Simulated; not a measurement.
Values are calculated unless marked as measured or tabulated.
Correlation energies from several functionals, in hartree. Species: Ba [Xe] 6s2; Po+ [Hg] 6p3. Level of theory: non-relativistic Kohn-Sham, exchange-only LDA, spin-polarised, spherical densities, point nucleus (a radial shooting solver on a logarithmic mesh with Libxc functionals). Every spin shell is full or empty, so the densities are truly spherical. Functionals are evaluated on that one density, not self-consistently.

| functional | Ba | Po+ |
|---|---|---|
| PW92 | -5.3535 | -8.6955 |
| PZ | -5.3546 | -8.7018 |
| Wigner | -2.9685 | -4.4273 |
| Chachiyo | -5.2853 | -8.6010 |
| PBE | -3.0052 | -5.1270 |
| P86 | -3.4192 | -5.7613 |
| PW91 | -3.2455 | -5.5003 |
| OP (B88) | -2.7443 | -4.4135 |
| TPSS | -3.0078 | -5.1223 |
| revTPSS | -3.0460 | -5.1651 |
| SCAN | -3.0160 | -5.1587 |
| r2SCAN | -3.0352 | -5.1769 |
| B95 | -3.6849 | -6.3686 |

Of two timed runs behind this, the shorter took 0.33 s of wall time and the longer 0.42 s, on one thread (processor not recorded).
